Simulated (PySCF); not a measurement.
Two species compared at the same levels of theory.

First species: C3H10AlFS.
SMILES: `[CH3][AlH2-][S@+](C)CF`

Second species: Cu(acnac)(SMe2), C7H14CuNOS (singlet state).
SMILES: `CC1=CC(C)=[NH]->[Cu]([O]1)<-[S](C)C`

Levels: CAM-B3LYP/def2-SVPD for HOMO energy, LUMO energy, HOMO–LUMO gap and static isotropic polarisability; TDDFT CAM-B3LYP/def2-SVPD for lowest singlet excitation. Geometries: PBE0-D3(BJ)/def2-SVP. Each structure is a single optimised conformer of the isolated species, non-relativistic unless stated. Electronic properties by PySCF.

Dipoles, sizes and rotational constants follow the conformer. The torsions of the flexible species, by atom-mapped SMILES:
- `[CH3:1][AlH2-:2][S@+:3]([CH3:4])[CH2:5][F:6]`: C1–Al2–S3–C4 -91°, Al2–S3–C5–F6 51°

(1) Which of the two has the higher HOMO–LUMO gap, and by how much?

(2) Which has the higher S1 energy?

(3) Which has the higher static isotropic polarisability?

(4) Which of the two has the higher HOMO energy, and by how much?

## Answers

(1) The first: 9.28 eV against 7.25 eV, a difference of 2.03 eV.

(2) The first: 6.44 eV against 3.84 eV, a difference of 2.60 eV.

(3) The second: 144.4 au against 91.9 au, a difference of 52.5 au.

(4) The second: -6.65 eV against -8.68 eV, a difference of 2.03 eV.

On the first: In wavenumbers S1 is 51900 cm⁻¹ (1 eV = 8065.54 cm⁻¹). S1 lies 2.84 eV below the HOMO–LUMO gap; its leading configuration is HOMO−2→LUMO, weight 0.66.

On the second: In wavenumbers S1 is 30900 cm⁻¹ (1 eV = 8065.54 cm⁻¹). The polarisability is 21.39 Å³ as a volume (1 au = 0.148185 Å³), or 1.24 au for each of the 116 electrons.

Of two timed runs behind this (TDDFT CAM-B3LYP/def2-SVPD; inputs of 16 to 25 atoms), the shorter needed 36 s of wall time and the longer 1.7 min, on 1 to 2 threads of AMD EPYC 9R45 or Intel Xeon Platinum 8375C. The hosts were shared, so the times are rough.
